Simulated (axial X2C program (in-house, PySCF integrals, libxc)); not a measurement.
Estimating the spin–orbit splitting of the π levels of CnS

Calculated with an in-house all-electron X2C program for linear molecules (integrals from PySCF). Spin-free means the one-electron spin-free X2C Hamiltonian; two-component (2c) means X2C with spin–orbit coupling and atomic mean-field two-electron Coulomb and Gaunt terms, so the difference of the two also holds small scalar two-electron terms. Basis: Cn dyall-v2z [12s14p11d8f], S dyall-v2z [6s7p1d] (cores contracted in-house); Gaussian nuclei, density fitting, unrestricted open shells. Masses: Cn 285 u (mass number), S 31.972 u.

Hartree–Fock at 2.246 Å, closed shell. Valence p splittings ε(p3/2) − ε(p1/2) of spherical Dirac–Hartree–Fock atoms with fractionally filled p shells: S 3p 0.087 eV.

| filled π level (eV), spin-free | Cn p share | S p share |
| --- | --- | --- |
| -9.39 | 0.07 | 0.83 |

Problem. In first order a p shell splits by 3ζ/2 and a π orbital by ζ. Estimate the splitting of each π level from the shares.

Solution. level -9.39 eV: (2/3) × (0.83 × 0.087) = 0.05 eV.

The two-component Hartree–Fock calculation gives:

```json
{"ε(ω = 1/2) (eV)": "-9.691", "σ share of it": "0.17", "ε(ω = 3/2) (eV)": "-9.841", "splitting (eV)": "-0.15", "estimate (eV)": "0.05"}
```

The estimate leaves out the mixing of π1/2 with σ1/2 levels, which pushes the ω = 1/2 spinor up or down, the d and f parts of the orbital, small shares of the strongly split outer-core p shell of a metal, the Gaunt term (absent from the atomic values), and the change of the atomic p orbitals with charge; Löwdin shares depend on the basis.

Time and hardware: 3 timed runs behind this (inputs of 2 atoms) took 3.6 to 73 s of wall time each, on one thread of Arm Neoverse N1. The hosts were shared with other jobs.
